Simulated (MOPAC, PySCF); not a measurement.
[Zn(Cl)(N(CH3)2)], neutral singlet in the gas phase. 

Cartesian coordinates (Å):
```xyz
11

Zn     0.0772    -0.0627     0.1819
Cl    -0.5635     1.8623     0.7142
N      0.5849    -1.6906    -0.4071
C     -0.1897    -2.8766    -0.1319
C      1.9570    -1.9778    -0.7498
H     -0.1971    -3.5599    -1.0080
H      0.1978    -3.4701     0.7271
H     -1.2413    -2.6286     0.0888
H      2.5170    -2.4984     0.0599
H      2.0156    -2.6341    -1.6444
H      2.5126    -1.0566    -0.9924
```
Charge 0, multiplicity 1.

All levels are single points at this geometry (r2SCAN-D4/def2-SVP); Pople sets use spherical d functions. Orbital energies aren't observables, and empty levels follow the basis.

```json
[
 {"level": "B3LYP-D3(BJ)/def2-TZVP in PySCF", "HOMO (eV)": "-5.95", "LUMO (eV)": "-1.17", "gap (eV)": "4.78", "dipole (D)": "2.08", "vertical IE, Delta-SCF (eV)": "–"},
 {"level": "TPSSh-D3(BJ)/def2-TZVP in PySCF", "HOMO (eV)": "-5.46", "LUMO (eV)": "-1.21", "gap (eV)": "4.25", "dipole (D)": "2.12", "vertical IE, Delta-SCF (eV)": "–"},
 {"level": "B3LYP/3-21G in PySCF", "HOMO (eV)": "-5.57", "LUMO (eV)": "-0.98", "gap (eV)": "4.59", "dipole (D)": "3.10", "vertical IE, Delta-SCF (eV)": "–"},
 {"level": "B3LYP/6-311+G** (LANL2DZ on Zn) in PySCF", "HOMO (eV)": "-5.89", "LUMO (eV)": "-1.46", "gap (eV)": "4.43", "dipole (D)": "2.30", "vertical IE, Delta-SCF (eV)": "–"},
 {"level": "BP86/6-31G* (LANL2DZ on Zn) in PySCF", "HOMO (eV)": "-4.74", "LUMO (eV)": "-1.90", "gap (eV)": "2.84", "dipole (D)": "2.64", "vertical IE, Delta-SCF (eV)": "–"},
 {"level": "M06-2X/6-31G* (LANL2DZ on Zn) in PySCF", "HOMO (eV)": "-7.24", "LUMO (eV)": "-0.33", "gap (eV)": "6.90", "dipole (D)": "2.62", "vertical IE, Delta-SCF (eV)": "–"},
 {"level": "SVWN5/6-31G* (LANL2DZ on Zn) in PySCF", "HOMO (eV)": "-4.75", "LUMO (eV)": "-2.07", "gap (eV)": "2.68", "dipole (D)": "2.72", "vertical IE, Delta-SCF (eV)": "8.02"},
 {"level": "HF/3-21G in PySCF", "HOMO (eV)": "-8.97", "LUMO (eV)": "1.75", "gap (eV)": "10.72", "dipole (D)": "3.18", "vertical IE, Delta-SCF (eV)": "–"},
 {"level": "AM1 in MOPAC", "HOMO (eV)": "-9.06", "LUMO (eV)": "-0.17", "gap (eV)": "8.89", "dipole (D)": "2.29", "vertical IE, Delta-SCF (eV)": "–"}
]
```
